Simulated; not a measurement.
Reactions of `NC(=O)[SiH3]`.

Isolated molecules relaxed with PBE0-D4/def2-TZVP; ΔE leaves out vibrations. CCSD(T)/CBS adds triple-zeta CCSD(T) − MP2 to the extrapolated MP2 energy (def2 sets, frozen cores). This one scheme is used for every species, atoms too. Functionals use def2-TZVPP. No spin–orbit coupling; open shells (•) take unrestricted orbitals. Spin–orbit coupling would lower the free atoms: a little for C, O, Si. Bonds to Ge are less sure, by a few kJ/mol each and by 10 to 20 or more in all where they break to atoms, as the def2 sets lack core-valence functions. Scalar relativity is left out up to krypton. Each species was taken in one conformer, which may not be the lowest.

```
                                                                     reaction  B2PLYP (kJ/mol)
              `NC(=O)[SiH3]` + `C=C=C(C)BCl` → `NC(=O)[SiH2]Cl` + `BC(C)=C=C`                2
   `NC(=O)[SiH3]` + `O[Si](F)([SiH3])S` → `NC(=O)[SiH2]F` + `O[SiH]([SiH3])S`               16
`NC(=O)[SiH3]` + `C=C[SiH2][S][GeH3]` → `[SiH3][SiH2][S][GeH3]` + `C=CC(N)=O`               -8
             `NC(=O)[SiH3]` + `C[SiH](C)C#N` → `C[SiH2]C(N)=O` + `C[SiH2]C#N`                2
                                               `NC(=O)[SiH3]` → `C1N[SiH2]O1`              -48
                                `NC(=O)[SiH3]` + `OCO` → `OCO[SiH3]` + `NC=O`              -96
                                           `NC(=O)[SiH3]` → `NC=O` + `[SiH2]`              213
                                   `NC(=O)[SiH3]` → C• + 5 H• + N• + O• + Si•             3212
                    `NC(=O)[SiH3]` + `NC(N)(F)F` → `NC(F)(F)N[SiH3]` + `NC=O`              -62
                                               `NC(=O)[SiH3]` → `NC1O[SiH2]1`               66
```

Question: Give the CCSD(T)/CBS values in the same order. (An estimate is asked.)

Answer: the program gave: 1, 17, -7, 2, -65, -91, 218, 3237, -62, 54 kJ/mol.

Largest T1 diagnostic: 0.016, for `NC(=O)[SiH3]`.

Wall-clock times of runs on species here (3 to 13 atoms): PBE0-D4/def2-TZVPP single point (21 runs), 0.25 to 9.6 s each on 2 to 4 threads, plus one NVIDIA H100 GPU for one of the runs; PBE0-D4/def2-TZVP vibrational analysis (15 runs), 0.9 s to 4 min each on 2 to 4 threads, plus one NVIDIA H100 GPU for one of the runs. They ran on various AMD EPYC, Arm Neoverse and Intel Xeon processors (where recorded). Some hosts and some GPUs were shared, and the program was a development build.
